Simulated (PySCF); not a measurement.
# Finite-field polarisability of Sn⁺ (tin, charge +1)

[Kr] 4d10 5s2 5p1, 2P determinant. Calculation: PySCF 2.14, in aug-cc-pVQZ-DK3; the spin-free X2C one-electron Hamiltonian (Gaussian nucleus). Frozen: [Kr] 4d10. Energy changes in a uniform field (μhartree):

| axis | F (au) | HF | MP2 | CCSD | CCSD(T) |
| --- | --- | --- | --- | --- | --- |
| x | 0.0027 | -100.369 | -99.119 | -98.368 | -98.405 |
| x | 0.0054 | -401.586 | -396.591 | -393.580 | -393.728 |
| y | 0.0025 | -99.448 | -98.232 | -98.050 | -98.098 |
| y | 0.005 | -398.165 | -393.297 | -392.563 | -392.756 |

By symmetry the remaining axis equals x.

Q: Derive α along x at CCSD(T) from the two fields.

A: With ΔE = −αF²/2 − γF⁴/24, α = −(16 ΔE(F) − ΔE(2F))/(6F²) = 26.99 bohr³.

Q: And the mean polarisability at each level?

A: The components xx, yy, zz at CCSD(T) are 26.99, 31.38, 26.99, the third axis being equal by symmetry to one of the two computed. Means: HF 28.96, MP2 28.60, CCSD 28.45, CCSD(T) 28.46 bohr³.
